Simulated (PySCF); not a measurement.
C2H6BF3O, neutral, multiplicity 1. Atoms are numbered in the order given.

```xyz
13

B     -0.8664     0.0263     0.0000
F     -0.8314     1.3931     0.0000
F     -1.2845    -0.5542     1.1586
F     -1.2845    -0.5542    -1.1586
C      1.5185    -0.0077     1.2054
O      0.8309    -0.3821     0.0000
C      1.5185    -0.0077    -1.2054
H      1.6402     1.0947     1.2558
H      0.8872    -0.3578     2.0394
H      2.5062    -0.5091     1.2285
H      2.5062    -0.5091    -1.2285
H      1.6402     1.0947    -1.2558
H      0.8872    -0.3578    -2.0394
```
Charge 0, spin multiplicity 1.

Coordinates come from a PBE-D3(BJ)/def2-SVP optimisation. The isomer is the one that the SMILES or the coordinates give; other isomers of the formula were not compared.

The numbers are results of PySCF with PBE/def2-TZVP, not measurements.

Atomic charges (e):

```csv
atom,Mulliken,meta-Löwdin
B1,0.45,0.70
F2,-0.26,-0.34
F3,-0.27,-0.33
F4,-0.27,-0.33
C5,-0.24,-0.15
O6,-0.06,-0.20
C7,-0.24,-0.15
H8,0.14,0.12
H9,0.17,0.16
H10,0.13,0.13
H11,0.13,0.13
H12,0.14,0.12
H13,0.17,0.16
```

Question: Give the Mayer and Wiberg (Löwdin basis) orders of the bonds. (An estimate is asked for; the answer gives what the named calculation found.)

Answer: 
| bond | Mayer | Wiberg |
|---|---|---|
| B1–F2 | 1.13 | 1.96 |
| B1–F3 | 1.15 | 1.98 |
| B1–F4 | 1.15 | 1.98 |
| B1–O6 | 0.55 | 0.79 |
| C5–O6 | 0.91 | 1.34 |
| O6–C7 | 0.91 | 1.34 |
| C5–H8 | 0.96 | 0.92 |
| C5–H9 | 0.96 | 0.91 |
| C5–H10 | 0.96 | 0.93 |
| C7–H11 | 0.96 | 0.93 |
| C7–H12 | 0.96 | 0.92 |
| C7–H13 | 0.96 | 0.91 |
